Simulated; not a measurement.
Values are calculated unless marked as measured or tabulated.
Species: At13+. Configuration: [Xe] 4f14 5d4 (the NIST ground configuration). Level of theory: non-relativistic Kohn-Sham, TPSS, spin-polarised, spherical densities, point nucleus; open shells are filled with parallel spins first (spin-orbit coupling, left out, can overturn this in heavy ions); meta-GGA in the generalised Kohn-Sham scheme; relativity is left out, which matters for an element this heavy (a radial shooting solver on a logarithmic mesh with Libxc functionals).

Radial electron density D(r) = 4 pi r^2 rho(r):

r (bohr)  D(r) (e/bohr)  spin D(r)
0.002461          22.15  -0.000248
0.002842          27.69  -0.000309
0.003283          34.28  -0.000382
0.003791          41.95  -0.000467
0.004378          50.67  -0.000563
0.005056          60.28  -0.000668
0.005793          69.90  -0.000773
0.00669           80.24  -0.000882
0.007726          90.09  -0.000981
0.008923          98.69   -0.00106
0.01031           105.2   -0.00108
0.0119            109.1   -0.00101
0.01374           109.9  -0.000754
0.01575           108.2  -0.000177
0.01819           104.9    0.00116
0.021             101.9    0.00398
0.02426           101.6    0.00974
0.02801           105.9     0.0210
0.03235           115.7     0.0422
0.03706           128.8     0.0769
0.0428            143.1      0.137
0.04943           153.2      0.230
0.05709           155.1      0.362
0.06593           148.4      0.524
0.07614           137.6      0.693
0.08724           130.4      0.814
0.1007            131.3      0.837
0.1164            140.1      0.700
0.1344            147.8      0.414
0.1552            143.9     0.0990
0.1792            126.0    -0.0286
0.2053            104.6      0.198
0.2371            91.06      0.801
0.2739            93.01       1.47
0.3163            102.0       1.72
0.3653            102.7       1.28
0.4218            87.79      0.423
0.4872            63.51    -0.0515
0.5582            43.03      0.509
0.6446            30.57       2.26
0.7444            25.67       4.41
0.8597            22.33       5.76
0.9929            17.01       5.53
1.147             10.51       4.10
1.314             5.321       2.43
1.517             1.995       1.06
1.752            0.5651      0.345
2.024            0.1172     0.0818
2.337           0.01700     0.0133
2.699          0.001639    0.00140
3.092         0.0001171   0.000106

D(r) has 4 maxima, at r = 0.0133, 0.0549, 0.140, 0.343 bohr, and minima at 0.0229, 0.0923, 0.249 bohr, inside which lie 1.93, 11.40, 30.66 electrons.

Time and hardware: the calculation behind this took 0.23 s on one thread (processor not recorded).
